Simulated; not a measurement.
Ideal-gas functions of C₂H₄OSi (`C=C1O[SiH2]1`) at 600 K and 1 bar, from a frequency run at PBE0-D4/def2-TZVP.

Molar mass 72.14 g/mol, point group Cs (symmetry number 1), electronic degeneracy 1, moments of inertia 27.216, 109.232, 130.315 u Å². Harmonic wavenumbers (cm⁻¹, unscaled): 292, 333, 561, 634, 658, 698, 738, 782, 850, 925, 982, 1125, 1413, 1770, 2263, 2282, 3166, 3267.

Use S(trans) = R[1.5 ln M + 2.5 ln T − 1.1517]; rotational temperatures θ = 24.2544 K / I; S(rot) = R[ln(√π/σ · √(T³/θAθBθC)) + 1.5]; for each mode x = 1.438777 ν̃/T, S = R[x/(eˣ − 1) − ln(1 − e⁻ˣ)] and H = RT x/(eˣ − 1); 1 cm⁻¹ = 0.0119627 kJ/mol; R = 8.31446 J/(mol·K).

Question: By hand: the entropy, in J/(mol·K).

Answer: Translation 176.8. Rotation: θ = 0.8912, 0.222, 0.1861 K, giving 110.7. Vibration, mode by mode: 11.45, 10.40, 6.45, 5.59, 5.33, 4.94, 4.58, 4.21, 3.70, 3.21, 2.88, 2.20, 1.27, 0.63, 0.24, 0.23, 0.04, 0.03, in all 67.4. Electronic 0.0. Sum 354.9 J/(mol·K).

Question: By hand: H − E and G − E in kJ/mol, counted from the electronic energy.

Answer: Zero-point energy ½ × 22739 × 0.0119627 = 136.0; thermal vibration 24.9; translation, rotation and pV give 4 RT = 20.0. H − E = 180.9 kJ/mol, and G − E = 180.9 − 600 × 354.9/1000 = -32.0 kJ/mol.

Vibration gives 19 % of the entropy.

Wall-clock times of runs on this molecule (8 atoms): PBE0-D4/def2-TZVP relaxation, 25 s; PBE0-D4/def2-TZVP vibrational analysis, 96 s. They ran on 2 threads of Arm Neoverse V1. The hosts were shared, so the times are rough. The program was a development build.
